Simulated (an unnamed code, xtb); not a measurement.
## Two isomers of C3H6F2O3Si

Structure I is `FC(F)O[C@@H]1CO[SiH2]O1`, a singlet and structure II is `C=C(O[SiH2]O)OC(F)F`, a singlet. Both are isolated molecules in the gas phase, relaxed with r2SCAN-D4/def2-SVP; the shapes shown needn't be the lowest conformers.

I (Å):

```tsv
atom	x (Å)	y (Å)	z (Å)
C	-2.0340	0.2901	-0.1220
C	-1.3326	1.0370	1.9853
C	-1.4567	0.6331	3.4627
F	-2.9252	-0.5407	-0.6731
F	-0.7992	-0.0529	-0.5832
O	-2.0951	0.1033	1.2308
O	-2.6095	1.2741	3.9929
O	-1.8662	2.3292	1.8426
Si	-3.0323	2.5873	3.0469
H	-2.2372	1.3322	-0.4275
H	-0.2910	1.0415	1.6205
H	-0.5528	0.9530	4.0125
H	-1.5639	-0.4587	3.5468
H	-2.7919	3.9071	3.6838
H	-4.4301	2.4831	2.5579
```

II (Å):

```xyz
15

C     0.2290    2.4200    0.6272
C     0.6849    1.2810    0.0968
C     0.7583   -0.0988   -1.7987
F    -0.4885   -0.6471   -1.5666
F     0.9065    0.0205   -3.1149
O     1.1169    0.2047    0.7765
O     0.0651   -2.3240    0.6714
O     0.8047    1.1587   -1.2726
Si    0.1927   -0.9609    1.5943
H     0.2108    2.5430    1.7094
H    -0.0946    3.2293   -0.0261
H     0.9728   -1.3383    2.7892
H    -1.1162   -0.3164    1.8873
H    -0.4576   -2.2352   -0.1377
H     1.5044   -0.7940   -1.3797
```

Quicker runs give these differences E(II) − E(I): GFN2-xTB +13.4 kcal/mol; HF/STO-3G +46.3 kcal/mol (at GFN2-xTB geometries); r2SCAN-D4/def2-SVP//GFN2-xTB +4.0 kcal/mol.

Q: Estimate E(II) − E(I) at the level CCSD(T)/def2-SVP + ΔMP2/def2-TZVPP.

A: Calculated at CCSD(T)/def2-SVP + ΔMP2/def2-TZVPP: E(II) − E(I) = +3.8 kcal/mol, so structure I lies lower.

How the difference moves with the method:

| level | geometry | E(II) − E(I) (kcal/mol) | departure from the last row (kcal/mol) | job, with rough time for the two |
| --- | --- | --- | --- | --- |
| GFN2-xTB | GFN2-xTB | +13.4 | +9.6 | optimisation |
| HF/STO-3G | GFN2-xTB | +46.3 | +42.6 | single point, 0.65 s |
| r2SCAN-D4/def2-SVP//GFN2-xTB | GFN2-xTB | +4.0 | +0.2 | single point, 6.9 s |
| r2SCAN-D4/def2-SVP | r2SCAN-D4/def2-SVP | +3.1 | −0.6 | optimisation, 1.7 min |
| HF/def2-SVP | r2SCAN-D4/def2-SVP | +5.5 | +1.7 | part of the CCSD(T) run |
| MP2/def2-SVP | r2SCAN-D4/def2-SVP | +3.5 | −0.2 | part of the CCSD(T) run |
| CCSD(T)/def2-SVP | r2SCAN-D4/def2-SVP | +3.8 | 0.0 | single point |
| CCSD(T)/def2-SVP + ΔMP2/def2-TZVPP | r2SCAN-D4/def2-SVP | +3.8 |  | single point, 3.8 min |

As drawn, II has 1 C=C, 1 O–H in place of 1 C–O, 1 C–C, 1 C–H. Structure I has a 5-membered ring, II no ring.

The levels shown agree on the order. The largest departure from CCSD(T)/def2-SVP + ΔMP2/def2-TZVPP is that of HF/STO-3G, 42.6 kcal/mol. The last row adds to CCSD(T) the change of the MP2 difference between the two basis sets, here 0.0 kcal/mol.

With thermal terms from frequencies at re-optimised GFN2-xTB minima (ideal gas, soft modes damped towards free rotors, one conformer each, 298.15 K, 1 atm): the zero-point term adds −2.7 kcal/mol; ΔH is +2.1 and ΔG −0.3 kcal/mol. In free energy the two are nearly level.

The correlated steps freeze 13 core orbitals. Mirror images aren't counted in ΔG. Programs: unnamed code, xtb 6.7.1; the last row on 4 threads of Arm Neoverse V1 on a shared host.
